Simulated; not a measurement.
Values are calculated unless marked as measured or tabulated.
Q: Valence configurations of Db IV (all share [Rn]). Level of theory: scalar-relativistic Kohn-Sham, SCAN, spin-polarised, spherical densities, finite nucleus; open shells are filled with parallel spins first (spin-orbit coupling, left out, can overturn this in heavy ions); meta-GGA in the generalised Kohn-Sham scheme; Fermi nuclear charge, rms radius 5.96 fm (estimated from 0.836 A^(1/3) + 0.57 fm) (a radial shooting solver on a logarithmic mesh with Libxc functionals). Order these by energy: 5f13.5 6d2.5; 5f14 6d1 7s1; 5f13.5 6d2 7p0.5; 5f13 6d2 7s1; 5f13.5 6d2 7s0.5; 5f13 6d3; 5f13 6d2 7p1; 5f12.5 6d2 7s1 7p0.5; 5f14 6d1 7p1; 5f14 6d2.

A: From the lowest, in eV above it: 5f14 6d1 7s1 0.000; 5f14 6d2 0.853; 5f14 6d1 7p1 10.155; 5f13.5 6d2 7s0.5 12.206; 5f13.5 6d2.5 12.471; 5f13.5 6d2 7p0.5 17.401; 5f13 6d2 7s1 24.704; 5f13 6d3 24.899; 5f13 6d2 7p1 35.579; 5f12.5 6d2 7s1 7p0.5 44.181. NIST lists [Rn] 5f14 6d2 as the ground configuration; this level of theory puts 5f14 6d1 7s1 lower, by 0.853 eV. The energies are those of spherical high-spin densities, not of single terms.

Cost: 10 timed runs behind this took 0.41 to 0.43 s of wall time each (median 0.42 s), on one thread of Arm Neoverse N1. The hosts were shared with other jobs, which can slow a run.
